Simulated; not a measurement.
Trial structure: [InHF]+, start shape: bent 90.

```xyz
3

In     0.0631     0.0000    -0.9024
H      1.3220     0.0000     0.3566
F     -1.3851     0.0000     0.5458
```
Charge +1, spin multiplicity 1.

Problem. Does this structure survive relaxation with frozen-core CCSD(T)/def2-TZVP with def2 ECPs, restricted, and what comes out?

Solution. After 9 energy evaluations the energy has fallen by 43.1 kcal/mol and the intended bonds are there, in a shape that is linear. The end point (C∞v): minimum.

Final geometry:
```xyz
3

In     0.0693     0.0000    -0.0055
H      1.7115     0.0000    -0.1354
F     -1.7809     0.0000     0.1409
```

Frozen orbitals beyond the core potentials: 5. Bonds are judged by distance (1.2 times the sum of covalent radii, 1.32 for bridging hydrogen, 1.5 where pieces are held stiffly; atoms across a flat four-ring of two O, N, S or halogen bridges, and doubly bridged s-block atoms, are not joined).
